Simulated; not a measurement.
Neutral polonium, 84 electrons, occupied as [Hg] 6p3 7p1 (not the ground configuration).

Method: Dirac Kohn-Sham, PBEsol, spin-unpolarised, spherical densities, finite nucleus; open shells fill j = l - 1/2 first; Fermi nuclear charge, rms radius 5.5628 fm; computed with a radial shooting solver on a logarithmic mesh with Libxc functionals.

Energy parts (hartree):
total: -22234.3684
kinetic: 26086.7559
electron-nucleus: -56433.2519
Hartree: 8513.0712
exchange-correlation: -400.9436

Orbitals (lengths in bohr, moments of r in powers of bohr):
orbital  occ.  eigenvalue (hartree)       <r^4>      <r>   <1/r>  small-component weight
1s1/2       2             -3417.970   3.142e-07  0.01555   105.1                1.03e-01
2s1/2       2             -616.5053  0.00004454  0.06470   26.11                2.39e-02
2p1/2       2             -592.9749  0.00002607  0.05292   26.07                2.40e-02
2p3/2       4             -502.7632  0.00004327  0.06209   20.52                2.10e-02
3s1/2       2             -149.7130    0.001601   0.1682   9.565                8.08e-03
3p1/2       2             -138.9872    0.001380   0.1587   9.481                8.04e-03
3p3/2       4             -118.7217    0.002001   0.1754   8.024                7.15e-03
3d3/2       4             -101.0672    0.001301   0.1521   7.926                7.04e-03
3d5/2       6             -96.78569    0.001453   0.1572   7.607                6.80e-03
4s1/2       2             -34.91307     0.03451   0.3701   4.073                2.82e-03
4p1/2       2             -30.21511     0.03608   0.3705   3.966                2.72e-03
4p3/2       4             -25.18389     0.05133   0.4054   3.461                2.38e-03
4d3/2       4             -17.52194     0.05794   0.4080   3.269                2.17e-03
4d5/2       6             -16.58291     0.06424   0.4191   3.157                2.09e-03
4f5/2       6              -6.61427     0.08920   0.4261   2.836                1.73e-03
5s1/2       2              -6.44070      0.7722   0.8101   1.720                7.91e-04
4f7/2       8              -6.39455     0.09425   0.4322   2.793                1.70e-03
5p1/2       2              -4.78276       1.014   0.8592   1.601                7.03e-04
5p3/2       4              -3.78254       1.506   0.9471   1.415                5.92e-04
5d3/2       4              -1.44336       3.851    1.153   1.144                4.02e-04
5d5/2       6              -1.31662       4.452    1.193   1.101                3.78e-04
6s1/2       2              -0.76471       32.25    2.028  0.6380                1.37e-04
6p1/2       2              -0.40706       72.24    2.431  0.5267                9.27e-05
6p3/2       1              -0.30617       122.6    2.759  0.4589                7.14e-05
7p1/2       1              -0.04514        9395    8.428  0.1433                6.41e-06
7p3/2       0              -0.03920       12290    9.062  0.1331                5.77e-06

The highest occupied level is 7p1/2 at -1.228 eV. The density falls to 0.001 e/bohr^3 at r = 4.40 bohr. Summed over all electrons, <r^2> = 141.0 bohr^2, which gives a Langevin (diamagnetic) susceptibility term of -112 x 10^-6 cm^3/mol. The electron density at the nucleus is 3.212e+06 e/bohr^3.

The calculation behind this took 0.19 s on one thread (processor not recorded).
